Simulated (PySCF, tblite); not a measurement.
Isomers of C7H14N2, one GFN2-xTB conformer each. Single-point energies are computed at PBE0/pcSseg-1 (PySCF, gas phase, no added dispersion term), electronic only.

Question: Rank them by PBE0/pcSseg-1 energy, lowest first (kJ/mol).
A. `CC(C)(C)N1CCC=N1`
B. `[CH2:1]=[CH:2][N:3]([CH:4]1[CH2:5][CH2:6]1)[N:7]([CH3:8])[CH3:9]` with C1–C2–N3–C4 -13°, C2–N3–C4–C5 90°, C2–N3–N7–C8 -71°
C. `[CH3:1][CH2:2][CH2:3][N:4]1[CH2:5][C@H:6]([CH3:7])[CH:8]=[N:9]1` with C1–C2–C3–N4 -64°, C2–C3–N4–C5 -66°

Answer: A (0.0), C (10.5), B (180.6).

As drawn, the lowest has a C=N bond, which the highest lacks; the highest has a three-membered ring and a C=C bond outside aromatic rings, which the lowest lacks. GFN2-xTB itself gives, in the same order: 0.0, 10.0, 160.0. Both levels put the same isomer lowest; measured from each level's own lowest isomer, the values differ by up to 20.6 kJ/mol (C=CN(C1CC1)N(C)C: 160.0 against 180.6).

Which frontier levels, dipoles and rotational constants go with these structures?

| SMILES | HOMO (eV, PBE0/pcSseg-1) | LUMO (eV) | dipole (D) | A, B, C (MHz) |
| --- | --- | --- | --- | --- |
| CC(C)(C)N1CCC=N1 | -5.55 | 0.55 | 1.96 | 2926, 1269, 1115 |
| CCCN1C[C@H](C)C=N1 | -5.49 | 0.51 | 2.05 | 3632, 985.6, 913.7 |
| C=CN(C1CC1)N(C)C | -5.67 | 1.09 | 1.34 | 1965, 1469, 1052 |

What happens when harmonic zero-point energies from GFN2-xTB frequencies are added?

```csv
SMILES,ZPE (kJ/mol),electronic (kJ/mol),with ZPE (kJ/mol)
CC(C)(C)N1CCC=N1,529.7,0.0,0.0
CCCN1C[C@H](C)C=N1,531.5,10.5,12.4
C=CN(C1CC1)N(C)C,522.1,180.6,173.0
```

The zero-point energies span 9.4 kJ/mol. The order is unchanged.

Wall-clock times with 23 atoms in the input, where recorded: PBE0/pcSseg-1 NMR shielding in PySCF (3 runs), 67 s to 2.6 min each. They ran on one thread of Intel Xeon Platinum 8488C (where recorded). Some hosts were shared with other jobs.
